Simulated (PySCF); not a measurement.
Input for PySCF:
```python
from pyscf import gto, scf, dft, solvent

mol = gto.M(
    atom='''
B     0.04893031    0.12657355    0.00518969
O     0.41382625    1.34580804   -0.43672345
C     0.23389499    1.78225074   -1.76985473
H    -0.55996277    2.53167571   -1.78859000
H     1.16962825    2.23406818   -2.10203084
H    -0.03279309    0.95030325   -2.42145500
O    -0.51835813   -0.78335210   -0.80592161
C    -0.90888969   -2.08506391   -0.43401393
H    -0.88186704   -2.21802842    0.64983909
H    -1.92396504   -2.24983714   -0.79902919
H    -0.23243105   -2.80346404   -0.90239409
S     0.38784550   -0.17401170    1.78089644
H     0.89743449    1.02383345    2.00774076
''',
    basis='6-31g',
    verbose=4,
)

mf = dft.RKS(mol)
mf.xc = 'm062x'
mf = mf.PCM()
mf.with_solvent.method = 'COSMO'
mf.with_solvent.eps = 32.613
mf.kernel()
```

Problem. What does this run give for the number of basis functions, nuclear repulsion energy, dipole moment, Mulliken (on the basis functions themselves) charges in atom order, total energy, HOMO energy?

Solution. 
The number of basis functions comes out as 72, the nuclear repulsion energy comes out as 291.0849 Eh and the dipole moment comes out as 2.55 D. The Mulliken (on the basis functions themselves) charges in atom order comes out as B1 0.52, O2 -0.59, C3 -0.21, H4 0.19, H5 0.19, H6 0.18, O7 -0.59, C8 -0.20, H9 0.18, H10 0.20, H11 0.19, S12 -0.18, H13 0.12, the total energy is -653.768658 Ha and the HOMO energy is -8.67 eV.
